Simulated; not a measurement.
Values are calculated unless marked as measured or tabulated.
All-electron atom: neutral lithium in [He] 2s1 (the NIST ground configuration). Code: a radial shooting solver on a logarithmic mesh with Libxc functionals. Model: Dirac Kohn-Sham, relativistic LDA (MacDonald-Vosko exchange, VWN5 correlation), spin-unpolarised, spherical densities, finite nucleus; Fermi nuclear charge, rms radius 2.444 fm.

Unscreened Slater integrals over Kohn-Sham orbitals (eV). Large and small components are both included. Empty in this configuration: 2p1/2.

integral,value
"F0(2s1/2,2s1/2)",6.2775
"F0(2s1/2,1s1/2)",8.8259
"G0(2s1/2,1s1/2)",0.48729
"F0(2s1/2,2p1/2)",5.5154
"G1(2s1/2,2p1/2)",3.4132
"F0(1s1/2,1s1/2)",43.901
"F0(1s1/2,2p1/2)",7.0402
"G1(1s1/2,2p1/2)",0.28834
"F0(2p1/2,2p1/2)",4.9559

Cost: the run behind this needed 0.03 s of wall time on one thread (processor not recorded).
